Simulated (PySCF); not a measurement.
Match the calculated data to a structure.

All candidates are C4H6S2Si.

* Dipole: 0.84 D [PBE0/def2-SVPD]
* NMR, other nuclei: isotropic shieldings of nuclei other than C and H, by class: 352 (1 Si), 538 (1 S), 659 (1 S) ppm [GIAO PBE0/pcSseg-1]
* Polarisability: 106.3 au [PBE0/def2-SVPD]
* Triplet: lowest triplet excitation (Tamm–Dancoff): 4.47 eV [TDA PBE0/def2-SVPD]
* UV, strongest line: among the 6 lowest singlet transitions: S4 at 5.59 eV (222 nm, f = 0.018) [TDDFT PBE0/def2-SVPD]
* Rotational structure: rotational constants A, B, C: 1.869, 1.529, 1.188 GHz [GFN2-xTB]
* 13C NMR: chemical shifts (computed TMS as zero) by class: 86.1 (1 C), 84.7 (1 C), 47.7 (1 C), 45.5 (1 C) ppm [GIAO PBE0/pcSseg-1]
* 1H NMR: chemical shifts (computed TMS as zero) by class: 5.54 (1 H), 5.47 (1 H), 4.18 (1 H), 3.18 (1 H), 2.92 (1 H), 2.11 (1 H) ppm [GIAO PBE0/pcSseg-1]
* UV, first state: lowest singlet excitation: 4.96 eV (250 nm, f = 0.000) [TDDFT PBE0/def2-SVPD]

Electronic properties: PySCF, gas phase, density fitting. Levels stand in brackets. One conformer (not necessarily the lowest) at the GFN2-xTB geometry, without solvent, vibrations or thermal averaging. Each NMR value is the plain mean over a class of atoms that symmetry, rotation or inversion makes alike.

Question: Which candidate is it?
A. `C#C[C@@H]1CS[SiH2]S1`
B. `[SiH3]Sc1ccsc1`
C. `[SiH3]Sc1cccs1`

Answer: A. It is `C#C[C@@H]1CS[SiH2]S1`. Numbering: `[CH:1]#[C:2][C@@H:3]1[CH2:4][S:5][SiH2:6][S:7]1`. Its formula, C4H6S2Si, gives 3 degrees of unsaturation: 1 ring and 2 π bonds in the structure found. 4 carbons fall into 4 classes; from least to most shielded: alkyne carbon [C2] (86.1 ppm), terminal alkyne carbon [C1] (84.7 ppm), ring sp3 carbon bound to sulfur [C4] (47.7 ppm), ring sp3 carbon bound to sulfur [C3] (45.5 ppm). Hydrogen classes from least to most shielded: 1 H on an SiH2 silicon, Si6 (5.54 ppm), 1 H on an SiH2 silicon, Si6 (5.47 ppm), 1 H on an sp3 carbon bound to sulfur, C3 (4.18 ppm), 1 H on an sp3 carbon bound to sulfur, C4 (3.18 ppm), 1 H on an sp3 carbon bound to sulfur, C4 (2.92 ppm), 1 H on a terminal alkyne carbon, C1 (2.11 ppm). The other shieldings belong to: 352 ppm, SiH2 silicon [Si6]; 538 ppm, sulfur bonded to C and Si [S7]; 659 ppm, sulfur bonded to C and Si [S5]. S1 is mainly HOMO→LUMO (weight 0.87); the largest Löwdin shares of the orbital it empties are 0.62 on a sulfur bonded to C and Si, 0.09 on an sp3 carbon bound to sulfur, 0.09 on the SiH2 silicon and 0.04 on a sulfur bonded to C and Si, of the orbital it fills 0.32 on a sulfur bonded to C and Si, 0.16 on the SiH2 silicon, 0.15 on a sulfur bonded to C and Si and 0.12 on an sp3 carbon bound to sulfur. The optimised geometry has point group C1 and is an asymmetric top.

The others, at the same levels:
- `[SiH3]Sc1ccsc1` fails: its computed 13C shifts are 136.7 (1 C), 134.6 (1 C), 133.6 (1 C), 122.8 (1 C) ppm, 1H shifts are 7.26 (1 H), 7.11 (1 H), 6.41 (1 H), 4.77 (3 H) ppm and rotational constant A is 3.684 GHz (against 1.869 GHz).
- `[SiH3]Sc1cccs1` fails: its computed 13C shifts are 146.7 (1 C), 132.2 (1 C), 131.2 (1 C), 130.2 (1 C) ppm, 1H shifts are 7.16 (1 H), 7.08 (1 H), 6.91 (1 H), 4.85 (3 H) ppm and rotational constant A is 3.414 GHz (against 1.869 GHz).

Each candidate is one conformer, not necessarily the lowest. Dipoles, sizes and rotational constants follow the conformer. The torsions of the flexible species, by atom-mapped SMILES:
- `[SiH3:1][S:2][c:3]1[cH:4][cH:5][s:6][cH:7]1`: Si1–S2–C3–C4 -177°
- `[SiH3:1][S:2][c:3]1[cH:4][cH:5][cH:6][s:7]1`: Si1–S2–C3–C4 -176°

The conformers of `C#C[C@@H]1CS[SiH2]S1` aren't listed.

Cost: 6 timed runs behind this (inputs of 13 atoms) took 19 to 40 s of wall time each (median 25 s), on one thread of Arm Neoverse V2 (where recorded). Among them: PBE0/pcSseg-1 NMR shielding (3 runs), 19 to 22 s each; TDDFT PBE0/def2-SVPD, 28 s. This isn't a like-for-like benchmark. Some hosts were shared, so the times are rough.
